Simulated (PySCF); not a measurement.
Electric field gradients and quadrupole coupling constants

Compound: C2H8F2S2Si2.
Cartesian coordinates in Å at the GFN2-xTB level; atoms count from 1:
```xyz
16
C2H8F2S2Si2 angstrom
C     -2.3342    0.6687    0.0456
C     -0.8337    0.5221   -0.0496
F     -0.2340    1.7323    0.2385
F     -0.4756    0.2855   -1.3517
Si    -0.0473   -0.7959    1.1256
S     -1.3099   -2.5191    1.0185
S      1.9356   -1.3270    0.5847
Si     2.8290    0.5123   -0.1757
H     -2.6782    1.4375   -0.6440
H     -2.6032    0.9450    1.0610
H     -2.8026   -0.2789   -0.2061
H     -0.1011   -0.2014    2.4554
H     -0.3672   -3.3970    1.3114
H      2.1979    0.8063   -1.4488
H      2.5996    1.5199    0.8483
H      4.2173    0.0987   -0.2897
```

Field gradients from the PBE0/pcSseg-1 density (PySCF, non-relativistic), principal values in atomic units, ordered |Vxx| ≤ |Vyy| ≤ |Vzz|:

```
atom     Vxx     Vyy      Vzz
  S6  0.3314  1.8197  -2.1511
  S7  0.2872  1.4556  -1.7428
```

Question: Find the asymmetry η = (Vxx − Vyy)/Vzz and the couplings χ = eQV/h (234.96 MHz × Q in barn × V in au), with Q(33S) = −0.0678 b.

Answer: 
```
atom                environment  nucleus     η  χzz (MHz)  χxx (MHz)  χyy (MHz)
  S6  sulfur bonded to Si and H      33S  0.69      34.27      -5.28     -28.99
  S7      sulfur bonded to 2 Si      33S  0.67      27.76      -4.58     -23.19
```

The tensor is traceless: Vxx + Vyy + Vzz = 0.

Question: What is Vzz at S7 in SI units (1 au = 9.71736 × 10²¹ V/m²)?

Answer: -1.7428 au = -16.935 × 10²¹ V/m².

Question: And the gradient at the other heavy atoms, for which no coupling is worked out here?

Answer: 
```tsv
atom	environment	Vzz (au)	η
C1	methyl carbon	0.096	0.16
C2	CF2 carbon	-0.598	0.71
F3	fluorine of a CF2 group	2.870	0.07
F4	fluorine of a CF2 group	2.925	0.10
Si5	SiH silicon	-0.424	0.88
Si8	SiH3 silicon	0.832	0.07
```

Question: What couplings would deuterons (Q(2H) = 0.00286 b) have in place of the hydrogens, at this geometry?

Answer: 
| atom | bonded to | bond length (Å) | Vzz (au) | η | χzz (kHz) |
| --- | --- | --- | --- | --- | --- |
| H9 | C1 | 1.088 | 0.3102 | 0.03 | 208 |
| H10 | C1 | 1.086 | 0.3126 | 0.04 | 210 |
| H11 | C1 | 1.087 | 0.3093 | 0.04 | 208 |
| H12 | Si5 | 1.458 | 0.1641 | 0.02 | 110 |
| H13 | S6 | 1.321 | 0.2622 | 0.14 | 176 |
| H14 | Si8 | 1.451 | 0.1680 | 0.01 | 113 |
| H15 | Si8 | 1.455 | 0.1664 | 0.04 | 112 |
| H16 | Si8 | 1.453 | 0.1675 | 0.02 | 113 |

The structure is a single GFN2-xTB conformer in the gas phase; no vibrational or solvent corrections. GFN2-xTB bond lengths can be off by several hundredths of an ångström, more for odd bonds, and the gradients follow them. A larger basis could move these couplings by a tenth or more.

Time and hardware: the PBE0/pcSseg-1 NMR shielding run behind this (16 atoms in its input) needed 64 s on one thread of Arm Neoverse N1, with a peak memory of 0.92 GiB. The host was shared, so the time is rough.
